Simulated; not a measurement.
Results of a calculation; reference values are marked as such.
Ionisation of neutral neptunium, [Rn] 5f4 6d1 7s2, to Np+, [Rn] 5f4 6d1 7s1, under several functionals. Scalar-relativistic Kohn-Sham, spin-polarised, spherical densities, finite nucleus; open shells are filled with parallel spins first (spin-orbit coupling, left out, can overturn this in heavy ions); a radial shooting solver on a logarithmic mesh with Libxc functionals.

| functional | E(Np) (hartree) | Exc (hartree) | IE (eV) | -e(HOMO) (eV) | <r> HOMO (bohr) | IE error (eV) |
|---|---|---|---|---|---|---|
| exchange-only LDA | -28724.3267 | -456.9878 | 5.147 | 2.000 | 3.203 | -1.118 |
| LDA (Slater exchange, Perdew-Wang correlation) | -28734.1906 | -466.9464 | 6.426 | 2.776 | 3.131 | +0.160 |
| MS2 meta-GGA | -28747.8806 | -479.2188 | 5.856 | 2.740 | 3.115 | -0.410 |
| HCTH/407 | -28763.2149 | -496.3807 | 6.647 | 2.816 | 3.101 | +0.381 |
| revPBE | -28748.9213 | -481.5642 | 6.007 | 2.622 | 3.141 | -0.259 |
| TASK exchange with Perdew-Wang LDA correlation | -28749.4390 | -477.6828 | 5.071 | 2.628 | 3.010 | -1.195 |

NIST Atomic Spectra Database: 6.266 eV (measured). Closest: LDA (Slater exchange, Perdew-Wang correlation). The Delta-SCF values span 1.58 eV, the total energies 38.89 hartree. The highest occupied level is 6d. Open shells are spherical and high-spin; term and fine-structure splittings are not resolved. Spin-orbit splitting is averaged out at the scalar-relativistic level.

Run times: 12 timed runs behind this took 0.42 to 0.6 s of wall time each (median 0.46 s), on one thread (processor not recorded).
